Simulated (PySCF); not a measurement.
## Correlation energy of Rh⁺ (rhodium, charge +1)

[Kr] 4d7 5s1, high-spin 5F determinant (an excited configuration). All numbers are calculated (PySCF 2.14, the spin-free X2C one-electron Hamiltonian (Gaussian nucleus), in ANO-RCC-VTZP). Frozen: [Kr]; 8 electrons correlated.

| level | correlation energy (mhartree) |
| --- | --- |
| CCSD | -187.99 |
| (T) | -5.33 |
| CCSD(T) | -193.32 |

Diagnostics: T1 = 0.0080, D1 = 0.0277, largest double amplitude 0.022.

Cost of the coupled-cluster step: of the order of 5 core-seconds, for 8 correlated electrons.

Iterations:

```
CC2 = 0
CCSD nocc = (np.int64(6), np.int64(2)), nmo = (50, 50)
frozen orbitals [[0, 1, 2, 3, 4, 5, 6, 7, 8, 9, 10, 11, 12, 13, 14, 15, 16, 17], [0, 1, 2, 3, 4, 5, 6, 7, 8, 9, 10, 11, 12, 13, 14, 15, 16, 17]]
max_cycle = 100
direct = 0
conv_tol = 1e-08
conv_tol_normt = 1e-06
diis_space = 8
diis_start_cycle = 0
Init t2, MP2 energy = -0.185754731692635
Init E_corr(UCCSD) = -0.185754731693899
cycle = 1  E_corr(UCCSD) = -0.186559940598901  dE = -0.000805208905  norm(t1,t2) = 0.0274412
cycle = 2  E_corr(UCCSD) = -0.187591947953359  dE = -0.00103200735  norm(t1,t2) = 0.00873097
cycle = 3  E_corr(UCCSD) = -0.187974343911436  dE = -0.000382395958  norm(t1,t2) = 0.00372857
cycle = 4  E_corr(UCCSD) = -0.187991070797137  dE = -1.67268857e-05  norm(t1,t2) = 0.000610906
cycle = 5  E_corr(UCCSD) = -0.187987294931422  dE = 3.77586571e-06  norm(t1,t2) = 0.000271403
cycle = 6  E_corr(UCCSD) = -0.18799045677529  dE = -3.16184387e-06  norm(t1,t2) = 4.87122e-05
cycle = 7  E_corr(UCCSD) = -0.187990831666669  dE = -3.7489138e-07  norm(t1,t2) = 1.12612e-05
cycle = 8  E_corr(UCCSD) = -0.187990644125246  dE = 1.87541424e-07  norm(t1,t2) = 2.87227e-06
cycle = 9  E_corr(UCCSD) = -0.187990651707618  dE = -7.58237215e-09  norm(t1,t2) = 4.58356e-07
UCCSD converged
E(UCCSD) = -4780.948781538638  E_corr = -0.1879906517076178
UCCSD(T) correction = -0.0053262383462882
```
